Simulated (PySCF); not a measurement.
**Optical rotation: SMILES C1O[SiH2][C@@H]2CO[C@H]1O2, C₄H₈O₃Si**

Geometry (Å), atoms numbered from 1 in this order:
```xyz
16

C    -1.3047    1.0538    0.6129
O    -0.2880    1.7429   -0.0524
Si    1.2316    1.2071   -0.2325
C     1.0910   -0.6820    0.0185
C     0.2205   -1.3700   -1.0279
O    -1.0933   -0.9903   -0.6529
C    -1.0330   -0.4611    0.6541
O     0.2256   -0.7421    1.1714
H    -1.3884    1.4268    1.6391
H    -2.2413    1.2291    0.0771
H     2.0818    1.6929    0.8521
H     1.5723    1.5831   -1.5959
H     1.9902   -1.2410    0.2653
H     0.3065   -2.4640   -0.9803
H     0.4119   -1.0300   -2.0470
H    -1.7902   -0.9464    1.2871
```

Computed, not measured: PySCF 2.14.0, TDDFT CAM-B3LYP/def2-SVPD circular dichroism and optical rotation, one conformer, gas phase. Geometry: GFN2-xTB.

Stereocentres: C4 R, C7 S.

(1) Give the optical rotatory dispersion at 633, 589.3, 546, 436, 405, 365, 355 nm.

(2) And for the mirror image at 589.3 nm?

(3) What is the molar rotation [Φ] = [α]·M/100 of the geometry above at 589.3 nm?

Answers

(1) [α] in deg dm⁻¹ (g/mL)⁻¹:
```csv
λ (nm),origin-invariant length gauge,modified velocity gauge,length gauge (centre of mass),isotropic polarisability (au)
633,+59.3,+67.2,+59.0,77.1
589.3,+69.1,+78.3,+68.8,77.3
546,+81.6,+92.4,+81.2,77.6
436,+134.7,+152.6,+134.0,78.9
405,+159.6,+180.8,+158.6,79.4
365,+203.3,+230.5,+202.1,80.4
355,+217.1,+246.1,+215.7,80.7
```

(2) -69.1 deg dm⁻¹ (g/mL)⁻¹ (origin-invariant length gauge): the same size and the opposite sign.

(3) With M = 132.19 g/mol, +91.4 deg cm² dmol⁻¹ (origin-invariant length gauge).

The first excitation lies at 6.43 eV (193 nm) with R = -12.2 × 10⁻⁴⁰ esu² cm² (velocity form).

The PySCF run behind this (16 atoms in its input) took 2.2 min on one thread of Arm Neoverse V1, with a peak memory of 1.1 GiB. The host was shared with other jobs.
